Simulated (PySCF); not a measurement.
The aim was a calculation of cyclopentadiene (C5H6), singlet, geometry from GFN2-xTB with CCSD/STO-3G run with PySCF.

PySCF was given this input:
```python
from pyscf import gto, scf, cc

mol = gto.M(
    atom='''
C    -0.955990    0.740467   -0.180421
C     0.319283    1.146548   -0.139709
C     1.207952   -0.029505    0.097978
C     0.236621   -1.160126    0.184798
C    -1.007342   -0.692511    0.021173
H    -1.824880    1.354959   -0.336010
H     0.692112    2.147815   -0.254419
H     1.788391    0.078958    1.016814
H     1.922853   -0.169607   -0.715792
H     0.537096   -2.177839    0.354121
H    -1.918717   -1.263520    0.032363
''',
    basis='sto-3g',
    charge=1,
    spin=0,
    verbose=4,
)

mf = scf.RHF(mol)
mf.kernel()

mycc = cc.CCSD(mf)
mycc.kernel()
print('E(CCSD) = %.10f' % mycc.e_tot)
```

It wrote (shortened):

```
Traceback (most recent call last):
  File "input.py", line 3, in <module>
  File "site-packages/pyscf/gto/mole.py", line 119, in M
  File "site-packages/pyscf/gto/mole.py", line 2604, in build
  File "site-packages/pyscf/gto/mole.py", line 2392, in nelec
RuntimeError: Electron number 35 and spin 0 are not consistent
Note mol.spin = 2S = Nalpha - Nbeta, not 2S+1
```

Question: What went wrong, and how is it mended?

Answer: The charge was typed as 1. The program stops before any SCF cycle: `RuntimeError: Electron number 35 and spin 0 are not consistent`. Mend: charge=0.
```diff
     basis='sto-3g',
-    charge=1,
+    charge=0,
     spin=0,
```
The mended run converges to -190.81100 Eh.
